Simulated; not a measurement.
Consider the formal hydrolysis of a Ga–C bond: `C=N[CH2][GaH][OH]` + H₂O → `[OH][GaH][OH]` + `C=NC`.

Calculated with an electronic-structure code (gas phase, PBE0-D4/def2-TZVP geometries, no zero-point term in ΔE). CCSD(T)/CBS is the MP2 limit (def2-TZVPP, def2-QZVPP) plus CCSD(T) − MP2 in def2-TZVPP, frozen cores. This one scheme is used for every species. Functionals use def2-TZVPP. For Ga outer-core shells are correlated without core-valence functions, which leaves a few kJ/mol of doubt a bond. Scalar relativity is left out up to krypton. Each species was taken in one conformer, which may not be the lowest.

| level | ΔE (kJ/mol) |
| --- | --- |
| ωB97M-V | -74.0 |
| SCS-MP2/def2-TZVPP | -81.8 |
| CCSD/def2-TZVPP | -78.7 |
| SCS-MP2/def2-QZVPP | -79.4 |

Question: What does CCSD(T)/CBS give? (Estimate.)

Answer: The calculation gave: -70.3 kJ/mol. The listed levels differ from it by -3.7, -11.5, -8.4, -9.1 kJ/mol.

Largest T1 diagnostic among the species: 0.015.

The D4 term adds +8.5 kJ/mol with B3LYP and +4.8 kJ/mol with PBE0; it sums over pairs of atoms, weighted by their polarisabilities, and B3LYP, whose exchange is more repulsive, gets the larger term. In def2-TZVPP, CCSD(T) changes the Hartree–Fock value by +21.9 kJ/mol (the triples alone add +2.6 kJ/mol) and MP2 changes it by +22.5 kJ/mol.

B3LYP here is the variant with VWN-RPA as its local correlation; programs differ in this.

CCSD(T)/CBS has its own doubt, a few kJ/mol and more with outer-core shells, so smaller differences from it don't rank the levels.

Wall-clock times of runs on species here (3 to 11 atoms): PBE0-D4/def2-TZVPP single point (4 runs), 0.2 to 3.7 s each; B97M-V/def2-TZVPP single point (3 runs), 0.55 to 5 s each; PBE0-D4/def2-TZVP relaxation (4 runs), 0.8 to 65 s each; PBE0-D4/def2-TZVP vibrational analysis (3 runs), 0.8 to 58 s each. They ran on 2 to 4 threads of Arm Neoverse V1 (where recorded). Some hosts were shared, and the program was a development build.
